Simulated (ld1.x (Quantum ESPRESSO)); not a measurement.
## revPBE RRKJ dataset for tantalum, scalar-relativistic all-electron reference.

ld1.x (Quantum ESPRESSO) 7.5 input, shortened:

```
&input
   title='Ta', zed=73., rel=1, dft='REVPBE', iswitch=3,
   config='[Xe] 4f14 5d3 6s2 6p0'
 /
 &inputp
   pseudotype=2, tm=.false., lloc=-1, rcloc=0.75,
   nlcc=.true., new_core_ps=.true., rcore=0.70
 /
3
6S  1  0   2.00   0.00  1.00  1.00  0.0
5P  2  1   6.00   0.00  2.10  2.10  0.0
5D  3  2   3.00   0.00  1.85  1.85  0.0
 &test
   configts(1)='5p6 5d3 6s2 6p0'
 /
```

All-electron outer shells of the reference configuration (revPBE, scalar-relativistic, ld1.x):

```json
{"shell": "5s", "level (eV)": "-72.97", "outermost node (bohr)": "0.54", "outermost maximum (bohr)": "0.98"}
{"shell": "5p", "level (eV)": "-39.37", "outermost node (bohr)": "0.58", "outermost maximum (bohr)": "1.13"}
{"shell": "4f", "level (eV)": "-24.67", "outermost node (bohr)": "–", "outermost maximum (bohr)": "0.44"}
{"shell": "6s", "level (eV)": "-5.39", "outermost node (bohr)": "1.32", "outermost maximum (bohr)": "2.78"}
{"shell": "5d", "level (eV)": "-3.54", "outermost node (bohr)": "0.65", "outermost maximum (bohr)": "1.58"}
{"shell": "6p", "level (eV)": "-1.37", "outermost node (bohr)": "1.60", "outermost maximum (bohr)": "3.85"}
```

Task: Is a potential produced?

Result: No. ld1.x (Quantum ESPRESSO) 7.5 stopped with "compute_chi: n is too large": the Bessel-function wave could not be built (negative determinant in compute_phi), and the routine for χ then failed on it. The 6s radius of 1.00 bohr lies inside the outermost node of the all-electron wave at 1.32 bohr.

Run time: the run behind this lasted 0.16 s of wall time on one thread (processor not recorded).
